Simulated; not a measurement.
All-electron atom: Mo4+ in [Kr] 4d2 (the NIST ground configuration).

All-electron calculation, Dirac Kohn-Sham, PBE, spin-unpolarised, spherical densities, finite nucleus; open shells fill j = l - 1/2 first; Fermi nuclear charge, rms radius 4.4091 fm. Program: a radial shooting solver on a logarithmic mesh with Libxc functionals.

Energy parts (eV):
part                       energy
total                 -110094.647
kinetic                114164.201
electron-nucleus      -264172.047
Hartree                 43239.438
exchange-correlation    -3326.238

Orbitals (lengths in bohr, moments of r in powers of bohr; <r^-3> diverges for s and p1/2; r(90%) holds 90 % of the orbital's charge):
1s1/2: occ. 2; eigenvalue (eV) -19861.21; <1/r> 43.55; r(90%) 0.0630
2s1/2: occ. 2; eigenvalue (eV) -2846.825; <1/r> 9.913; r(90%) 0.237
2p1/2: occ. 2; eigenvalue (eV) -2622.823; <1/r> 9.888; r(90%) 0.214
2p3/2: occ. 4; eigenvalue (eV) -2516.270; <1/r> 9.415; <r^-3> 2397; r(90%) 0.220
3s1/2: occ. 2; eigenvalue (eV) -524.9495; <1/r> 3.392; r(90%) 0.633
3p1/2: occ. 2; eigenvalue (eV) -439.7274; <1/r> 3.291; r(90%) 0.640
3p3/2: occ. 4; eigenvalue (eV) -422.1673; <1/r> 3.177; <r^-3> 400.2; r(90%) 0.655
3d3/2: occ. 4; eigenvalue (eV) -271.5946; <1/r> 2.989; <r^-3> 58.42; r(90%) 0.660
3d5/2: occ. 6; eigenvalue (eV) -268.2672; <1/r> 2.959; <r^-3> 55.70; r(90%) 0.665
4s1/2: occ. 2; eigenvalue (eV) -111.1933; <1/r> 1.257; r(90%) 1.58
4p1/2: occ. 2; eigenvalue (eV) -86.4024; <1/r> 1.147; r(90%) 1.73
4p3/2: occ. 4; eigenvalue (eV) -83.7347; <1/r> 1.116; <r^-3> 61.06; r(90%) 1.76
4d3/2: occ. 2; eigenvalue (eV) -46.4453; <1/r> 0.8658; <r^-3> 5.819; r(90%) 2.31
4d5/2: occ. 0; eigenvalue (eV) -46.1209; <1/r> 0.8594; <r^-3> 5.544; r(90%) 2.32
5s1/2: occ. 0; eigenvalue (eV) -36.5785; <1/r> 0.5217; r(90%) 3.57
5p1/2: occ. 0; eigenvalue (eV) -29.9553; <1/r> 0.4653; r(90%) 4.01
5p3/2: occ. 0; eigenvalue (eV) -29.4396; <1/r> 0.4571; <r^-3> 11.90; r(90%) 4.07
4f5/2: occ. 0; eigenvalue (eV) -18.2058; <1/r> 0.4052; <r^-3> 0.1476; r(90%) 4.56
4f7/2: occ. 0; eigenvalue (eV) -18.2015; <1/r> 0.4049; <r^-3> 0.1470; r(90%) 4.56

The highest occupied level is 4d3/2 at -46.445 eV. The density falls to 0.001 e/bohr^3 at r = 3.03 bohr. Summed over all electrons, <r^2> = 21.70 bohr^2, which gives a Langevin (diamagnetic) susceptibility term of -17.2 x 10^-6 cm^3/mol.

The run behind this took 0.16 s of wall time on one thread (processor not recorded).
